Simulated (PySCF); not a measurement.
C2H5S, doublet, at a GFN2-xTB geometry, atoms displaced at random by about 0.05 Å a coordinate. Base run: PySCF with PBE/6-31G.

PySCF was given this input:
```python
from pyscf import gto, scf, dft
from pyscf.geomopt import geometric_solver

mol = gto.Mole()
mol.atom = '''
    C     1.565006    0.712621   -0.002203
    C     0.184570    0.866840    0.069013
    S    -0.838624   -0.854993    0.070915
    H    -1.992764   -0.136290   -0.062444
    H    -0.147715    1.399434    0.952650
    H    -0.169478    1.448984   -0.912537
    H     2.169507    0.474728    0.802429
    H     2.131490    0.487062   -0.903439
'''
mol.basis = '6-31g'
mol.charge = 0
mol.spin = 1
mol.verbose = 3
mol.build()

def method(m):
    mf = dft.UKS(m)
    mf.xc = 'pbe'
    return mf

conv, mol_eq = geometric_solver.kernel(method(mol), maxsteps=100)
print('optimisation converged:', conv)
print(mol_eq.tostring(format='xyz'))
mf = method(mol_eq)
mf.kernel()
```

The base run was repeated with changes; each row names its change, and settings that it needs were set with it.

| change | ΔE vs base (kJ/mol) | optimiser steps | core-seconds (rough) |
|---|---|---|---|
| base | 0.00 | 12 | 50 |
| trust = 0.5 | 0.00 | 12 | 60 |
| convergence_set = NWCHEM_LOOSE | 0.00 | 8 | 40 |
| coordsys = dlc | 0.00 | 11 | 50 |
| convergence_set = GAU_TIGHT | 0.00 | 24 | 90 |
| trust = 0.02 | 0.00 | 13 | 60 |
| convergence_set = GAU_LOOSE | 0.00 | 8 | 40 |

Open shells are given as the SCF converged; they aren't shown to be the lowest states, and a large step between rows can be another state.
